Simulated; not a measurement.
Stepwise reaction of `CO[SiH](Cl)OC` with hydrogen chloride, as a gas-phase model of exchange steps in deposition or etching. ΔE in kJ/mol.

Program: an electronic-structure code. Geometries: PBE0-D4/def2-TZVP. ΔE: electronic, gas phase. CBS: MP2 limit from def2 TZ/QZ plus the TZ coupled-cluster correction, frozen cores. This one scheme is used for every species. Functionals use def2-TZVPP. B3LYP here is the variant with VWN-RPA as its local correlation; programs differ in this. Each species was taken in one conformer, which may not be the lowest.

| step | reaction | PBE-D4 | B3LYP-D4 | ωB97M-V | CCSD(T)/CBS |
| --- | --- | --- | --- | --- | --- |
| 1 | `CO[SiH](Cl)OC` + HCl → `CO[SiH](Cl)Cl` + CH₃OH | -3.0 | 6.9 | 4.4 | 5.7 |
| 2 | `CO[SiH](Cl)Cl` + HCl → `Cl[SiH](Cl)Cl` + CH₃OH | 12.7 | 23.4 | 20.4 | 21.3 |

Problem. By hand: ΔE of the 2 steps together at CCSD(T)/CBS.

Solution. (5.7) + (21.3) = 27.0 kJ/mol, or 13.5 kJ/mol a step.

In ΔE each step is higher than the one before. All are uphill at CCSD(T)/CBS. PBE-D4 differs from CCSD(T)/CBS by -8.7 to -8.6 kJ/mol a step. Isolated molecules leave out the surface, adducts and barriers. Largest T1 diagnostic: 0.011.

Wall times of runs on species here: PBE0-D4/def2-TZVP vibrational analysis (4 runs), 1.5 s to 2.3 min each. They ran on 2 to 4 threads of Arm Neoverse V1 or Arm Neoverse V2 (where recorded). Some shared hosts; development build.
